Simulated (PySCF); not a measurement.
Correlation energy of Th⁸⁸⁺ (thorium, charge +88)

1s2, closed-shell 1S. Calculation: PySCF 2.14, in an even-tempered Gaussian basis (15 s from 320 bohr⁻², ratio 2.2; 7 p from 480 bohr⁻², ratio 2.4; 4 d from 1400 bohr⁻², ratio 2.4; 3 f from 2200 bohr⁻², ratio 2.4; 3 g from 3300 bohr⁻², ratio 2.4); no relativity, point nucleus. Frozen: nothing; 2 electrons correlated; the 11 highest virtual orbitals of each spin left out.

With two correlated electrons CCSD is exact within the correlated space (frozen core and kept virtual orbitals).

| level | correlation energy (mhartree) |
| --- | --- |
| CCSD | -45.85 |

Diagnostics: T1 = 2.6e-07, D1 = 0.0000, largest double amplitude 0.000.

Task: Is a single reference adequate?

Result: Yes, within this model without spin-orbit coupling: T1 lies below 0.03 and no double amplitude reaches 0.07.

At this charge a non-relativistic calculation is a model, useful for the Z dependence of the correlation energy.
